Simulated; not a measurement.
## Cost against result

Saddle point of C₂H₉ClSi, singlet (C₂H₇ClSi (C[SiH](C)Cl) + H₂ → C₂H₈Si (C[SiH2]C) + HCl; bonds formed: Si1–H7, Cl2–H6; bonds broken: Si1–Cl2, H6–H7), PBE0-D4/def2-TZVP structure:

```tsv
atom	x (Å)	y (Å)	z (Å)
Si1	0.1849	0.0700	-0.4705
Cl2	1.5498	2.2151	-0.7972
C3	-1.1165	1.0908	0.3635
C4	-0.0115	-1.7160	0.0762
H5	0.3009	0.0086	-1.9409
H6	1.7769	0.7442	0.1392
H7	1.6427	-0.0502	0.4842
H8	-0.7337	1.4782	1.3106
H9	-2.0005	0.4816	0.5705
H10	-1.3820	1.9470	-0.2558
H11	-0.0923	-1.8180	1.1614
H12	-0.9322	-2.1087	-0.3704
H13	0.8134	-2.3425	-0.2710
```

Barriers are electronic and count from the start structure reached by relaxing down the imaginary mode.

Program: an electronic-structure code. Basis: as named in each row. Cores are frozen in the correlated methods. B3LYP uses VWN-RPA correlation. Extrapolation: Hartree–Fock as exp(−7.88 √X), correlation as X^−2.97.

Times are rough, for one single point on 8 threads of a shared host (AMD EPYC 7R43).

The estimate by CCSD(T) at an estimated basis limit (MP2 extrapolated from triple and quadruple zeta, plus CCSD(T) − MP2 in triple zeta) is 56.32 kcal/mol.

```csv
method,basis,time (s),barrier (kcal/mol),method less estimate
HF,STO-3G,under 1,104.65,48.33
PBE-D4,STO-3G,under 1,75.20,18.88
SPW92,def2-SVP,under 1,42.04,-14.28
B3LYP-D4,6-31G,under 1,56.90,0.58
PBE-D4,def2-SVP,under 1,48.46,-7.86
PBE0-D4,def2-SVP,under 1,52.08,-4.24
SPW92,def2-TZVPP,under 1,41.18,-15.14
PBE-D4,def2-TZVPP,1,48.29,-8.03
BLYP-D4,def2-TZVPP,1,51.93,-4.39
BHLYP-D4,def2-TZVPP,2,58.32,2.00
B3LYP-D4,def2-TZVPP,2,54.39,-1.93
wB97M-V,def2-SVP,2,55.17,-1.15
PBE0-D4,def2-TZVPP,2,51.77,-4.55
r2SCAN-D4,def2-TZVPP,2,51.67,-4.65
CAM-B3LYP-D4,def2-TZVPP,2,55.79,-0.53
CCSD(T),def2-SVP,3,61.62,5.30
r2SCAN0-D4,def2-TZVPP,3,53.79,-2.53
RPA on PBE,def2-TZVPP,3,57.78,1.46
B2PLYP,def2-TZVPP,3,56.29,-0.03
PBE-QIDH,def2-TZVPP,3,55.32,-1.00
B97M-V,def2-TZVPP,4,54.61,-1.71
wB97X-V,def2-TZVPP,4,56.50,0.18
wB97M-V,def2-TZVPP,4,55.41,-0.91
MP2,def2-QZVPP,14,56.82,0.50
CCSD(T),def2-TZVPP,68,57.53,1.21
```

All methods are single points on the PBE0-D4 structures.

No T1 diagnostic of these runs exceeds 0.011.
